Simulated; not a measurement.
The gradient vanishes at this geometry of ClH3Si3 (point group Cs).

```xyz
7

Si     0.6476    -1.5544    -1.1940
Si    -1.0437    -0.2893    -0.2022
Cl    -0.0422     1.3720     1.0426
Si     1.5262     0.0249    -0.0084
H     -1.9391     0.5904    -1.0241
H     -1.9043    -0.8621     0.8851
H      2.7556     0.7183     0.5009
```
Charge 0, spin multiplicity 1.

Question: Is this stationary point a minimum or a saddle point for PBE/def2-TZVP, restricted? Give the evidence from the Hessian.

Answer: Minimum. Harmonic wavenumbers (cm⁻¹): 113, 192, 238, 256, 375, 403 (the lowest ones). Another start of this set ends 0.267 eV lower at this level (Cl[Si@@H]1[Si][SiH2]1; C1).
